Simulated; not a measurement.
`O[B-]1(O)OC=CC=[O+]1` + HBr → `OB(O)Br` + `O=C/C=C\O`  (ligand exchange at a B–O bond)

Gas-phase electronic energies from the program, PBE0-D4/def2-TZVP geometries. CCSD(T)/CBS is the MP2 limit (def2-TZVPP, def2-QZVPP) plus CCSD(T) − MP2 in def2-TZVPP, frozen cores. DFT in def2-TZVPP. For Br outer-core shells are correlated without core-valence functions, which leaves a few kJ/mol of doubt a bond. Scalar relativity is left out up to krypton. Each species was taken in one conformer, which may not be the lowest.

```json
{"species": "`O[B-]1(O)OC=CC=[O+]1`", "PBE-D4 energy (Eh)": "-442.90692"}
{"species": "HBr", "PBE-D4 energy (Eh)": "-2574.36879"}
{"species": "`OB(O)Br`", "PBE-D4 energy (Eh)": "-2750.30449"}
{"species": "`O=C/C=C\\O`", "PBE-D4 energy (Eh)": "-266.97088"}
```

Question: Work out ΔE.

Answer: ΔE = (-2750.30449) + (-266.97088) − (-442.90692) − (-2574.36879) = 0.00034 Eh = +0.9 kJ/mol. CCSD(T)/CBS gives +11.3 kJ/mol.

Largest T1 diagnostic among the species: 0.018.

The D4 term adds +8.4 kJ/mol with B3LYP and +5.0 kJ/mol with PBE0; it sums over pairs of atoms, weighted by their polarisabilities, and B3LYP, whose exchange is more repulsive, gets the larger term. From PBE to PBE0 (25 % exact exchange), in def2-TZVPP and without D4, ΔE moves by +9.3 kJ/mol.

B3LYP here is the variant with VWN-RPA as its local correlation; programs differ in this.

Wall times of runs on species here (2 to 13 atoms): PBE-D4/def2-TZVPP single point (4 runs), 0.55 to 3.4 s each on 2 threads, plus one NVIDIA H100 GPU for one of the runs; PBE0-D4/def2-TZVP vibrational analysis (3 runs), 3.5 to 84 s each on 2 threads. The processor was AMD EPYC 7R13 (where recorded). Some hosts and some GPUs were shared, and the program was a development build.
